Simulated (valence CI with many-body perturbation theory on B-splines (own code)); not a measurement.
**Level structure of Rg30+**

Calculated by valence CI with perturbative core correlation (CI+MBPT): three valence electrons over a frozen Dirac-Fock core [Xe] 4f14 5d10, radial functions for each j: 7 s, 7 p, 7 d, 7 f, 4 g, 2 h, with the one-electron correlation potential Σ1, the two-electron term Σ2, the three-electron term Σ3, Breit, model QED; selected CI, second order for the rest, scaled by the run's own slope (own B-spline code, finite nucleus).

The last digits are not significant, and no measured levels were compared; by estimate large intervals hold to a few tenths of a per cent, small ones and those within an open d or f shell to about a per cent. Excitations out of the core, of the other parity, are not computed and may begin above about 158 eV (a cautious bound); beyond it only levels of the ground parity were kept, without lifetimes. The start configuration was taken from a lighter ion of the sequence.

Levels 46 to 90 of 170, with energies above the lowest level, (5f5/2^3) J=9/2. "Leading %" is the weight of the configuration and term that name the level; weights of strongly mixed levels are sums over their largest components and can fall short. In the jj column 3d3/2^4 stands for four electrons in 3d with j = 3/2. Lifetimes count E1, E2, E3, M1 and M2 decay at the calculated energies, and are blank where another channel may lead or the interval is too uncertain; long ones can be off by a factor of two.

```
No.  Configuration  Term     J  E (cm⁻¹)  Leading %      g  Lifetime                 Leading jj
 46          5f²6s    ⁴P   3/2    199210         62  1.360   3.03 μs      5f5/2 5f7/2 6s (96 %)
 47          5f²6s    ⁴P   5/2    199250         49  1.271   2.46 μs      5f5/2 5f7/2 6s (99 %)
 48            5f³   ²F°   7/2    203050         56  1.072   6.77 μs       5f5/2 5f7/2^2 (88 %)
 49          5f²6s    ²I  11/2    203200         68  0.974   3.46 μs      5f5/2 5f7/2 6s (96 %)
 50            5f³   ²K°  15/2    205750         53  1.089   96.2 μs             5f7/2^3 (91 %)
 51          5f²6s    ²P   3/2    210960         40  1.279    746 ns      5f5/2 5f7/2 6s (94 %)
 52          5f6s²   ²F°   5/2    216810         45  0.969   34.7 μs          5f5/2 6s^2 (45 %)
 53            5f³   ²G°   9/2    217630         52  1.105   56.6 μs             5f7/2^3 (86 %)
 54          5f²6s    ²P   1/2    220440         76  1.123    731 ns      5f5/2 5f7/2 6s (96 %)
 55            5f³   ²H°  11/2    226230         52  1.117   64.5 μs             5f7/2^3 (95 %)
 56            5f³   ²D°   3/2    226760         45  1.099   70.2 μs             5f7/2^3 (98 %)
 57          5f6s²   ²F°   5/2    239750         44  0.987   11.4 μs          5f5/2 6s^2 (44 %)
 58          5f²6s    ⁴H  13/2    241830         50  1.151   2.93 μs          5f7/2^2 6s (85 %)
 59          5f²6s    ⁴F   9/2    242170         52  1.215   3.99 μs          5f7/2^2 6s (99 %)
 60          5f²6s    ²H  11/2    253010         57  1.041   1.22 μs          5f7/2^2 6s (95 %)
 61          5f²6s    ²F   7/2    253240         57  1.060   1.51 μs          5f7/2^2 6s (98 %)
 62          5f²6s    ²D   5/2    267270         51  1.331   1.38 μs          5f7/2^2 6s (99 %)
 63            5f³   ²F°   7/2    267750         47  1.113   9.14 μs             5f7/2^3 (67 %)
 64            5f³   ²F°   5/2    269530         77  0.916   5.03 μs       5f5/2 5f7/2^2 (48 %)
 65          5f²6s    ²P   3/2    276520         52  1.101    614 ns          5f7/2^2 6s (94 %)
 66          5f6s²   ²F°   7/2    306440         76  1.137   1.50 μs          5f7/2 6s^2 (76 %)
 67          5f²6s    ²S   1/2    319300         75  1.946    460 ns          5f7/2^2 6s (96 %)
 68          5f²6p   ⁴I°   9/2    492170         56  0.824   61.1 ps      5f5/2^2 6p1/2 (100 %)
 69          5f²6p   ²G°   7/2    511090         41  0.854   54.4 ps       5f5/2^2 6p1/2 (99 %)
 70          5f²6p   ⁴G°   5/2    512220         50  0.760   59.1 ps       5f5/2^2 6p1/2 (98 %)
 71          5f²6p   ²D°   3/2    522950         44  0.802   56.0 ps       5f5/2^2 6p1/2 (96 %)
 72          5f²6p   ⁴D°   1/2    559150         41  0.679   58.4 ps       5f5/2^2 6p1/2 (96 %)
 73          5f²6p   ⁴I°  11/2    565020         51  0.997   58.3 ps  5f5/2 5f7/2 6p1/2 (100 %)
 74          5f²6p   ⁴H°   9/2    565600         28  1.036   57.6 ps  5f5/2 5f7/2 6p1/2 (100 %)
 75          5f²6p   ⁴G°   7/2    569690         36  1.035   58.4 ps  5f5/2 5f7/2 6p1/2 (100 %)
 76          5f²6p   ⁴F°   5/2    573940         37  1.113   57.6 ps   5f5/2 5f7/2 6p1/2 (99 %)
 77          5f²6p   ²H°   9/2    580170         31  1.044   55.2 ps  5f5/2 5f7/2 6p1/2 (100 %)
 78          5f²6p   ²F°   7/2    585090         36  1.095   54.3 ps   5f5/2 5f7/2 6p1/2 (99 %)
 79         5f6s6p    ⁴G   5/2    585360         63  0.726   1.49 ns     5f5/2 6s 6p1/2 (100 %)
 80          5f²6p   ²D°   3/2    592960         27  1.203   58.1 ps   5f5/2 5f7/2 6p1/2 (96 %)
 81          5f²6p   ²K°  13/2    594720         44  1.031   58.6 ps   5f5/2 5f7/2 6p1/2 (93 %)
 82          5f²6p   ²H°  11/2    600940         44  1.101   54.4 ps   5f5/2 5f7/2 6p1/2 (88 %)
 83          5f²6p   ⁴P°   1/2    600950         47  1.744   58.7 ps  5f5/2 5f7/2 6p1/2 (100 %)
 84          5f²6p   ²D°   5/2    602670         28  1.095   55.1 ps   5f5/2 5f7/2 6p1/2 (97 %)
 85         5f6s6p    ⁴G   7/2    610560         39  1.004    124 ps      5f5/2 6s 6p1/2 (98 %)
 86          5f²6p   ⁴D°   3/2    616810         39  1.304   54.1 ps   5f5/2 5f7/2 6p1/2 (99 %)
 87         5f6s6p    ⁴F   3/2    616970         50  0.644    124 ps      5f5/2 6s 6p1/2 (99 %)
 88         5f6s6p    ²D   5/2    618180         28  1.046    115 ps      5f5/2 6s 6p1/2 (98 %)
 89          5f²6p   ²H°  11/2    643470         37  1.118   55.7 ps       5f7/2^2 6p1/2 (88 %)
 90          5f²6p   ²F°   7/2    644390         33  1.191   55.5 ps      5f7/2^2 6p1/2 (100 %)
```

Time and hardware: the calculation behind this took 2.2 min (wall time) on one thread of Intel Xeon at 2.3 GHz. The host was shared with other jobs, which can slow a run.
